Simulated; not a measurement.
Ionisation ladder of aluminium, from Al to Al12+. Each ion is in the ground configuration listed by NIST, and IE = E(next ion) - E(this ion), with E = 0 for the bare nucleus. Calculated with a radial shooting solver on a logarithmic mesh with Libxc functionals: non-relativistic Kohn-Sham, PBE, spin-polarised, spherical densities, point nucleus; open shells are filled with parallel spins first.

| species | configuration | E (hartree) | IE, Delta-SCF (eV) | IE, NIST (eV) | kind | error (eV) |
|---|---|---|---|---|---|---|
| Al | [Ne] 3s2 3p1 | -242.23204 | 5.964 | 5.986 | exp. | -0.022 |
| Al+ | [Ne] 3s2 | -242.01288 | 18.760 | 18.829 | exp. | -0.069 |
| Al2+ | [Ne] 3s1 | -241.32347 | 28.822 | 28.448 | exp. | +0.374 |
| Al3+ | [Ne] | -240.26430 | 120.33 | 119.99 | exp. | +0.3 |
| Al4+ | [He] 2s2 2p5 | -235.84212 | 154.25 | 153.83 | semi-emp. | +0.4 |
| Al5+ | [He] 2s2 2p4 | -230.17342 | 189.97 | 190.49 | semi-emp. | -0.5 |
| Al6+ | [He] 2s2 2p3 | -223.19221 | 242.48 | 241.8 | semi-emp. | +0.7 |
| Al7+ | [He] 2s2 2p2 | -214.28129 | 285.59 | 284.6 | semi-emp. | +1.0 |
| Al8+ | [He] 2s2 2p1 | -203.78586 | 330.06 | 330.21 | semi-emp. | -0.2 |
| Al9+ | [He] 2s2 | -191.65648 | 395.52 | 398.7 | semi-emp. | -3.1 |
| Al10+ | [He] 2s1 | -177.12126 | 442.00 | 442.01 | theory | 0.0 |
| Al11+ | [He] | -160.87803 | 2080.5 | 2086.0 | theory | -5.5 |
| Al12+ | 1s1 | -84.42164 | 2297.2 | 2304.1 | theory | -6.9 |

Reference values: NIST Atomic Spectra Database (exp. = measured, semi-emp. = semi-empirical, theory = theoretical value adopted there). The ionisation energy per charge of the ion left behind rises most, in proportion, at Al11+ ([He]), from 40.182 to 173.37 eV. Against the entries that are not theoretical the mean signed error is +0.1 % and the largest +1.3 %. Open shells are spherical and high-spin; term and fine-structure splittings are not resolved.

Timing: 13 timed runs behind this needed 0.02 to 3.1 s of wall time each (median 0.07 s), on one thread (processor not recorded).
